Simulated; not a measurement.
Kinetic energies: the exact non-interacting value of the Kohn-Sham orbitals and orbital-free approximations, as 100 (|E| - |E exact|)/|E exact|, negative where the magnitude is too small. Species: Pb81+ 1s1; Rf4+ [Rn] 5f14; Yb [Xe] 4f14 6s2; Kr3+ [Ar] 3d10 4s2 4p3. Calculated with a radial shooting solver on a logarithmic mesh with Libxc functionals: non-relativistic Kohn-Sham, LDA (Slater exchange, Perdew-Wang correlation), spin-polarised, spherical densities, point nucleus. Every spin shell is full or empty, so the densities are truly spherical. Functionals are evaluated on that one density, not self-consistently.

functional         Pb81+     Rf4+       Yb     Kr3+
exact (hartree)  3358.37  34319.1  13382.8  2745.17
Thomas-Fermi       -8.22    -4.23    -4.89    -5.89
von Weizsacker     0.00   -67.62   -62.95   -53.62
TF + vW           +91.78   +28.15   +32.16   +40.49
TF + vW/9          +2.89    -0.63    -0.78    -0.74
TF + vW/5         +11.78    +2.25    +2.52    +3.38
LC94               +2.37    +0.04    -0.06    +0.02
APBEK              +2.21    +0.05    -0.02    +0.10
revAPBEK           +3.11    +0.17    +0.12    +0.31
Perdew 92          +2.92    -0.62    -0.77    -0.73
Thakkar            +2.56    -0.84    -0.81    -0.50
Pearson            -2.21    -0.76    -0.95    -1.09
PG1               +55.51   +11.21   +13.00   +17.22
DePristo-Kress     +3.11    -0.20    -0.26    -0.09
Ernzerhof          +6.87    -0.45    -0.55    -0.39

Run times: 4 timed runs behind this needed 0.04 to 0.31 s of wall time each, on one thread (processor not recorded).
